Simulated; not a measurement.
Correlation energies from several functionals, in hartree. Species: C4+ [He]; Hs+ [Rn] 5f14 6d5 7s2; Ra2+ [Rn]; B2+ [He] 2s1. Calculated with a radial shooting solver on a logarithmic mesh with Libxc functionals: non-relativistic Kohn-Sham, exchange-only PBE, spin-polarised, spherical densities, point nucleus. Every spin shell is full or empty, so the densities are truly spherical. Functionals are evaluated on that one density, not self-consistently.

functional        C4+      Hs+     Ra2+        B2+
PW92         -0.17274  -11.617  -9.1235   -0.18943
PZ           -0.17215  -11.628  -9.1344   -0.18860
Wigner       -0.10706  -5.7264  -4.6652   -0.11104
PBE         -0.046819  -7.0198  -5.3929  -0.055244
P86         -0.058101  -7.8544  -6.0600  -0.057473
AM05         -0.15055  -11.019  -8.6105   -0.16569
OP (B88)    -0.071544  -5.8492  -4.6340  -0.072807
revTPSS     -0.050082  -7.0630  -5.4341  -0.056237
SCAN        -0.042847  -7.0903  -5.4146  -0.052924
r2SCAN      -0.042847  -7.0912  -5.4357  -0.053005
B95         -0.063876  -8.7935  -6.7258  -0.068107

Timing: 4 timed runs behind this took 0.1 to 0.51 s of wall time each, on one thread (processor not recorded).
